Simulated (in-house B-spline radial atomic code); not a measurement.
Ionisation energies along the 65-electron series, configuration [Kr] 4d10 4f14 5s2 5p3, as differences of self-consistent energies. Dirac energy differences include first-order Breit, QED and recoil terms. NIST's values go from ground level to ground level; the uncertainty of those that are theory runs from under 0.1 % in few-electron ions to several per cent in heavy many-electron ones. Computed with a radial B-spline atomic code at the basis-set limit: Dirac-Hartree-Fock, average of the configuration, finite nuclei.

```tsv
ion	configuration after	ionisation energy (eV)	IE/(q+1)² (eV)	Breit and QED recoil part (eV)	tabulated value (eV)	tabulated kind	computed minus tabulated (eV)
Pb17+	[Kr] 4d10 4f14 5s2 5p2	421.6	1.3013	-0.46516	427	tabulated theory	-5.4
Bi18+	[Kr] 4d10 4f14 5s2 5p2	457.5	1.2674	-0.50968	464	tabulated theory	-6.5
Po19+	[Kr] 4d10 4f14 5s2 5p2	494.7	1.2368	-0.55689	502	tabulated theory	-7.3
At20+	[Kr] 4d10 4f14 5s2 5p2	533.2	1.2091	-0.60687	540	tabulated theory	-6.8
Rn21+	[Kr] 4d10 4f14 5s2 5p2	573.0	1.1838	-0.65969	580	tabulated theory	-7.0
Fr22+	[Kr] 4d10 4f14 5s2 5p2	614.0	1.1607	-0.71549	620	tabulated theory	-6.0
Ra23+	[Kr] 4d10 4f14 5s2 5p2	656.3	1.1394	-0.77433	660	tabulated theory	-3.7
Ac24+	[Kr] 4d10 4f14 5s2 5p2	699.9	1.1198	-0.8363	710	tabulated theory	-10.1
Th25+	[Kr] 4d10 4f14 5s2 5p2	?	?	?	?	tabulated theory	?
Pa26+	[Kr] 4d10 4f14 5s2 5p2	?	?	?	?	tabulated theory	?
U27+	[Kr] 4d10 4f14 5s2 5p2	?	?	?	?	tabulated theory	?
Np28+	[Kr] 4d10 4f14 5s2 5p2	887.2	1.0549	-1.1177	880	tabulated theory	7.2
Pu29+	[Kr] 4d10 4f14 5s2 5p2	937.3	1.0414	-1.1971	930	tabulated theory	7.3
```

(1) Fill in the row of Th25+.

(2) Fill in the row of Pa26+.

(3) Fill in the row of U27+.

Where a p, d or f electron is removed, the computed value is a mean over both j, so part of the spin-orbit splitting enters the gap to the tabulated one, beside averaging over terms, missing correlation and the tabulated value's own uncertainty.

Answers

(1) ionisation energy (eV): 744.8; IE/(q+1)² (eV): 1.1017; Breit and QED recoil part (eV): -0.90153; tabulated value (eV): 750; computed minus tabulated (eV): -5.2.

(2) ionisation energy (eV): 791.0; IE/(q+1)² (eV): 1.085; Breit and QED recoil part (eV): -0.97009; tabulated value (eV): 790; computed minus tabulated (eV): 1.0.

(3) ionisation energy (eV): 838.4; IE/(q+1)² (eV): 1.0694; Breit and QED recoil part (eV): -1.0421; tabulated value (eV): 840; computed minus tabulated (eV): -1.6.

Time and hardware: 26 timed runs behind this needed 0.74 to 1.9 s of wall time each (median 1.2 s), on one thread (processor not recorded).
